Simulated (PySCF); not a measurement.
## Simulated absorption spectrum

Compound: WCpEt(CO)3, C10H10O3W (singlet state).
Structure used (PBE0-D3(BJ)/def2-SVP), in Å, numbered top down from 1:
```
atom  x, y, z in Å
W1    -0.602    0.047    0.033
C2     0.743   -0.225    2.002
C3    -0.173   -1.308    1.939
C4    -1.489   -0.768    2.037
C5    -1.374    0.651    2.158
C6     0.011    0.985    2.131
H7     1.827   -0.308    1.943
H8     0.087   -2.361    1.853
H9    -2.415   -1.340    2.058
H10   -2.197    1.353    2.278
H11    0.435    1.984    2.215
C12    1.525   -0.051   -0.926
C13    1.755    0.049   -2.422
H14    1.927   -1.005   -0.549
H15    2.072    0.755   -0.411
H16    2.831   -0.021   -2.654
H17    1.253   -0.756   -2.978
H18    1.398    1.004   -2.836
C19   -0.374    1.708   -1.031
O20   -0.214    2.698   -1.596
C21   -2.417    0.261   -0.755
O22   -3.477    0.380   -1.191
C23   -0.643   -1.423   -1.303
O24   -0.649   -2.310   -2.037
```

Method used: TDDFT B3LYP/def2-SVPD, vertical, gas phase, core orbitals frozen in the response, def2 core potentials past Kr (PySCF). Spin–orbit coupling is left out.

Computed states:

```
state  E (eV)       f
   S1    3.37  0.0000
   S2    3.55  0.0075
   S3    3.70  0.0001
   S4    4.04   0.020
   S5    4.41  0.0003
   S6    4.45  0.0001
   S7    4.71  0.0012
   S8    4.86   0.028
   S9    4.91   0.047
  S10    4.99   0.086
```

Broadening: Gaussians 0.4 eV wide at half height, area fixed by f = 4.319×10⁻⁹ ∫ε dν̃. The width is an assumption, not a result. The curve ends short of the highest state used, and states not computed would add to its high-energy end.

Q: What does the envelope look like, and where are its maxima?

A: 
λ (nm), ε (L mol⁻¹ cm⁻¹) and a bar:
```
    282.1        281 ######
    289.3        518 ############
    296.5        987 ######################
    303.7       1345 ##############################
    310.8       1339 ##############################
    318.0       1040 #######################
    325.2        721 ################
    332.4        557 ############
    339.6        532 ############
    346.7        538 ############
    353.9        498 ###########
    361.1        401 #########
    368.3        280 ######
    375.5        172 ####
    382.6         95 ##
    389.8         47 #
    397.0         21 
    404.2          9 
    411.3          3 
    418.5          1 
    425.7          0 
    432.9          0 
    440.1          0 
    447.2          0
```

Maxima: 345 nm (3.59 eV), ε about 540, made up of S2 (92%) (hardly more than a shoulder); 307 nm (4.04 eV), ε about 1400, made up of S4 (99%) (ε in L mol⁻¹ cm⁻¹; maxima over ε = 5, shares over 10%).

Q: Does any computed singlet lie in the visible range?

A: No computed singlet lies in the visible range (380 to 750 nm); the lowest, at 368 nm, stands 0.11 eV above its violet end (3.26 eV); a Tamm–Dancoff triplet lies at 397 nm, without intensity as long as spin–orbit coupling is left out.

Q: What would ε be at 4.04 eV, the highest of these maxima, with half the width (0.2 eV)?

A: About 2760 L mol⁻¹ cm⁻¹ against 1390, a factor of about 1.98; a lone state at its own centre would give exactly 2.

Q: On this curve, what absorbance would a 10⁻⁵ mol/L sample give at 308 nm over a 1 cm path?

A: 308 nm is 4.025 eV, where ε is about 1400 L mol⁻¹ cm⁻¹, so A = ε c l ≈ 0.014 (Beer–Lambert, with the gas-phase spectrum and the assumed width).

The run took 1.8 min wall, 3.9 min CPU (grids of density and orbitals included) on an Intel Xeon 6975P-C with 2 threads, shared host, and the process peaked at 2.9 GiB of memory.
